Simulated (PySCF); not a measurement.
# Electric field gradients and quadrupole coupling constants

Compound: B(TeMe2)H3, C2H9BTe.
Geometry (PBE0-D3(BJ)/def2-SVP, Å), atoms numbered from 1 in this order:
```
atom  x, y, z in Å
B1     0.6517    0.8935   -1.6435
Te2    0.5391    0.7544    0.6154
C3     0.9745   -1.3286    0.8384
C4    -1.5760    0.5039    0.8172
H5     0.4205   -1.8735    0.0631
H6     0.6961   -1.6680    1.8442
H7     2.0535   -1.4578    0.6820
H8    -1.9070   -0.2018    0.0442
H9    -1.8207    0.1409    1.8235
H10   -2.0409    1.4838    0.6465
H11    1.8517    0.8109   -1.8541
H12    0.1778    1.9979   -1.8612
H13   -0.0203   -0.0557   -2.0159
```

Field gradients from the PBE0/pcSseg-1 (def2-TZVP on Te) density (PySCF, non-relativistic but for the core potentials past Kr), principal values in atomic units, ordered |Vxx| ≤ |Vyy| ≤ |Vzz|:

| atom | Vxx | Vyy | Vzz |
| --- | --- | --- | --- |
| B1 | -0.1391 | -0.1478 | 0.2868 |

**Question.** Find the asymmetry η = (Vxx − Vyy)/Vzz and the couplings χ = eQV/h (234.96 MHz × Q in barn × V in au), with Q(11B) = 0.04059 b.

**Answer.** 
| atom | environment | nucleus | η | χzz (MHz) | χxx (MHz) | χyy (MHz) |
| --- | --- | --- | --- | --- | --- | --- |
| B1 | boron bonded to Te and 3 H | 11B | 0.03 | 2.736 | -1.326 | -1.409 |

The gradient is axial or nearly so (η below 0.05) at B1. The tensor is traceless: Vxx + Vyy + Vzz = 0.

**Question.** What is Vzz at B1 in SI units (1 au = 9.71736 × 10²¹ V/m²)?

**Answer.** 0.2868 au = 2.787 × 10²¹ V/m².

**Question.** What couplings would deuterons (Q(2H) = 0.00286 b) have in place of the hydrogens, at this geometry?

**Answer.** 
```json
{"atom": "H5", "bonded to": "C3", "bond length (Å)": "1.098", "Vzz (au)": "0.2940", "η": "0.01", "χzz (kHz)": "198"}
{"atom": "H6", "bonded to": "C3", "bond length (Å)": "1.097", "Vzz (au)": "0.2974", "η": "0.00", "χzz (kHz)": "200"}
{"atom": "H7", "bonded to": "C3", "bond length (Å)": "1.098", "Vzz (au)": "0.2954", "η": "0.02", "χzz (kHz)": "199"}
{"atom": "H8", "bonded to": "C4", "bond length (Å)": "1.098", "Vzz (au)": "0.2940", "η": "0.01", "χzz (kHz)": "198"}
{"atom": "H9", "bonded to": "C4", "bond length (Å)": "1.097", "Vzz (au)": "0.2975", "η": "0.00", "χzz (kHz)": "200"}
{"atom": "H10", "bonded to": "C4", "bond length (Å)": "1.098", "Vzz (au)": "0.2954", "η": "0.02", "χzz (kHz)": "199"}
{"atom": "H11", "bonded to": "B1", "bond length (Å)": "1.221", "Vzz (au)": "0.1990", "η": "0.07", "χzz (kHz)": "134"}
{"atom": "H12", "bonded to": "B1", "bond length (Å)": "1.221", "Vzz (au)": "0.1988", "η": "0.07", "χzz (kHz)": "134"}
{"atom": "H13", "bonded to": "B1", "bond length (Å)": "1.221", "Vzz (au)": "0.1995", "η": "0.06", "χzz (kHz)": "134"}
```

Geometry: PBE0-D3(BJ)/def2-SVP; no solvent, vibrations or thermal averaging. Atoms past krypton carry effective core potentials; spin–orbit coupling is left out. The basis is small and wasn't made for field gradients, so the couplings can be 20 % off.

Cost: the PBE0/pcSseg-1 Te:def2-TZVP NMR shielding run behind this (13 atoms in its input) needed 12 s of wall time on one thread (processor not recorded).
